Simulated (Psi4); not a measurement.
Here is a job for Psi4.
```
memory 2 GB

molecule {
0 2
C    -0.00000000   -0.00000000   -0.72327392
C     0.00000000    0.00000000    0.46866225
H     0.00000000    0.00000000    1.52766999
}

set {
  basis def2-svp
  reference uhf
  puream true
}

energy('ccsd')
print_variables()
```

### Question
What does this run give for the number of basis functions, coupled-cluster correlation energy (without the perturbative part)?

### Answer

```yaml
number_of_basis_functions: 33
coupled-cluster correlation energy (without the perturbative part): -0.2359 Eh
```

The correlation energy is counted from a strongly spin-contaminated UHF reference: its ⟨S²⟩ is 1.09, well above that of a pure doublet. The SCF state isn't shown to be the lowest.
